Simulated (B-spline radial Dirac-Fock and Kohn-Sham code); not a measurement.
# Anomalous scattering factors of Cf, 7.731 keV to 74.47 keV

The computed values come from a radial atomic solver: the dispersion relation over Dirac-Hartree-Slater subshell photoionisation cross sections, with the Kissel-Pratt high-energy constant (isolated atom, no bound-bound lines or fine structure). The forward scattering factor is f₀ + f′ + i f″.

Edges near this range: L1 26010.0 eV, L2 25108.0 eV, L3 19907.0 eV, M1 6761.0 eV, M2 6345.0 eV.

```csv
hν (eV),λ (Å),f′ (e),f″ (e)
7731,1.604,-5.953,18.308
8047.8,1.541,-5.494,17.257
9023,1.374,-4.654,14.566
9251.7,1.340,-4.539,14.032
9390,1.320,-4.480,13.724
10200,1.216,-4.263,12.117
11590,1.070,-4.232,9.975
12000,1.033,-4.276,9.456
12810,0.9679,-4.413,8.550
15000,0.8266,-5.039,6.694
16640,0.7451,-5.772,5.693
17479.3,0.7093,-6.297,5.271
22162.9,0.5594,?,?
24209.8,0.5121,-6.367,7.180
24210,0.5121,-6.367,7.180
25060,0.4947,-8.917,6.769
28770,0.4309,-3.495,9.008
30000,0.4133,-2.948,8.455
34920,0.3551,-1.851,6.693
40000,0.3100,-1.443,5.410
53640,0.2311,-1.299,3.382
74470,0.1665,-1.599,1.976
```

Problem. What are f′ and f″ at Ag Kα (22162.9 eV)?

Solution. f′ = -6.274 and f″ = 8.340 electrons. By the optical theorem f″ corresponds to a photoabsorption cross section 2 rₑ λ f″ = 26300 b.
